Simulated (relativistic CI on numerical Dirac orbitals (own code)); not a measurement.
# Inner-shell lines of Se XXI

These numbers are calculated, not measured: Dirac-Coulomb-Breit CI, KLI orbitals optimised for each configuration, a model potential for QED, valence Slater integrals scaled by 0.85 (own radial code, finite nucleus).

CI space (outside the closed core 1s2 2s2): 2p6 3s2 3p2, 2p5 3s2 3p2 3d, 2p5 3s2 3p2 4s, 2p5 3s2 3p2 4d, 2p5 3s 3p3 4s, 2p6 3s 3p3. Levels of other configurations are missing.

The table holds the strongest lines. The upper levels have an inner-shell vacancy. Auger decay, open to those above the ionisation limit, is not computed, and radiative decays to configurations outside the model are missing too. Absolute energies can be off by a few tenths of a per cent, so close lines can change order. LS names give the leading component, which can be well under half, for lower levels too. Brackets number the levels in order of energy.

```csv
λ (Å),Upper,Lower,A (s⁻¹),gA (s⁻¹)
8.21166,2p5 3s2 3p2 3d 3D°_3 [65],2p6 3s2 3p2 3P_2 [3],1.12e+13,7.81e+13
8.20693,2p5 3s2 3p2 3d 3D°_2 [58],2p6 3s2 3p2 3P_1 [2],1.30e+13,6.48e+13
8.18613,2p5 3s2 3p2 3d 3D°_3 [95],2p6 3s2 3p2 1D_2 [4],2.25e+13,1.58e+14
8.173,2p5 3s2 3p2 3d 3D°_3 [82],2p6 3s2 3p2 3P_2 [3],8.22e+12,5.75e+13
8.1683,2p5 3s2 3p2 3d 3D°_3 [103],2p6 3s2 3p2 1D_2 [4],1.11e+13,7.74e+13
8.1653,2p5 3s2 3p2 3d 3D°_1 [115],2p6 3s2 3p2 1S_0 [5],2.81e+13,8.42e+13
8.15861,2p5 3s2 3p2 3d 3P°_1 [87],2p6 3s2 3p2 3P_2 [3],2.81e+13,8.44e+13
8.15663,2p5 3s2 3p2 3d 3F°_3 [88],2p6 3s2 3p2 3P_2 [3],1.08e+13,7.55e+13
8.1418,2p5 3s2 3p2 3d 3D°_1 [109],2p6 3s2 3p2 1D_2 [4],2.42e+13,7.25e+13
8.13458,2p5 3s2 3p2 3d 3P°_1 [112],2p6 3s2 3p2 1D_2 [4],1.81e+13,5.44e+13
8.12812,2p5 3s2 3p2 3d 3P°_2 [114],2p6 3s2 3p2 1D_2 [4],1.97e+13,9.85e+13
8.06082,2p5 3s2 3p2 3d 3D°_1 [105],2p6 3s2 3p2 3P_0 [1],2.54e+13,7.61e+13
8.01471,2p5 3s2 3p2 3d 3D°_2 [129],2p6 3s2 3p2 3P_1 [2],2.27e+13,1.14e+14
8.0071,2p5 3s2 3p2 3d 1D°_2 [148],2p6 3s2 3p2 1D_2 [4],1.91e+13,9.55e+13
8.00571,2p5 3s2 3p2 3d 3D°_3 [134],2p6 3s2 3p2 3P_2 [3],1.14e+13,8.01e+13
7.98877,2p5 3s2 3p2 3d 1F°_3 [154],2p6 3s2 3p2 1D_2 [4],2.69e+13,1.88e+14
7.98759,2p5 3s2 3p2 3d 3D°_1 [136],2p6 3s2 3p2 3P_1 [2],2.17e+13,6.50e+13
7.98714,2p5 3s2 3p2 3d 3P°_2 [142],2p6 3s2 3p2 3P_2 [3],2.87e+13,1.43e+14
7.96787,2p5 3s2 3p2 3d 3D°_1 [131],2p6 3s2 3p2 3P_0 [1],2.67e+13,8.01e+13
7.95978,2p5 3s2 3p2 3d 3S°_1 [150],2p6 3s2 3p2 3P_2 [3],4.16e+13,1.25e+14
7.95551,2p5 3s2 3p2 3d 3D°_2 [165],2p6 3s2 3p2 1D_2 [4],1.39e+13,6.94e+13
7.95488,2p5 3s2 3p2 3d 3D°_3 [151],2p6 3s2 3p2 3P_2 [3],1.91e+13,1.34e+14
7.95297,2p5 3s2 3p2 3d 3G°_3 [166],2p6 3s2 3p2 1D_2 [4],1.59e+13,1.11e+14
7.94606,2p5 3s2 3p2 3d 1P°_1 [167],2p6 3s2 3p2 1D_2 [4],3.83e+13,1.15e+14
7.9333,2p5 3s2 3p2 3d 1P°_1 [173],2p6 3s2 3p2 1S_0 [5],2.56e+13,7.69e+13
7.91585,2p5 3s2 3p2 3d 3P°_2 [171],2p6 3s2 3p2 1D_2 [4],1.65e+13,8.23e+13
7.91188,2p5 3s2 3p2 3d 1F°_3 [172],2p6 3s2 3p2 1D_2 [4],8.07e+12,5.65e+13
6.63108,2p5 3s2 3p2 4d 3D°_3 [331],2p6 3s2 3p2 1D_2 [4],1.22e+13,8.54e+13
6.62847,2p5 3s2 3p2 4d 3P°_1 [293],2p6 3s2 3p2 3P_2 [3],2.09e+13,6.28e+13
6.62822,2p5 3s2 3p2 4d 1D°_2 [294],2p6 3s2 3p2 3P_2 [3],1.77e+13,8.85e+13
6.62796,2p5 3s2 3p2 4d 3P°_2 [335],2p6 3s2 3p2 1D_2 [4],1.59e+13,7.97e+13
6.62732,2p5 3s2 3p2 4d 1F°_3 [296],2p6 3s2 3p2 3P_2 [3],1.33e+13,9.34e+13
6.62297,2p5 3s2 3p2 4d 1P°_1 [338],2p6 3s2 3p2 1D_2 [4],2.06e+13,6.17e+13
6.48995,2p5 3s2 3p2 4d 3D°_3 [441],2p6 3s2 3p2 1D_2 [4],8.68e+12,6.08e+13
6.48807,2p5 3s2 3p2 4d 3D°_2 [443],2p6 3s2 3p2 1D_2 [4],1.20e+13,5.99e+13
```

The run behind this took 1 s of wall time on one thread (processor not recorded).
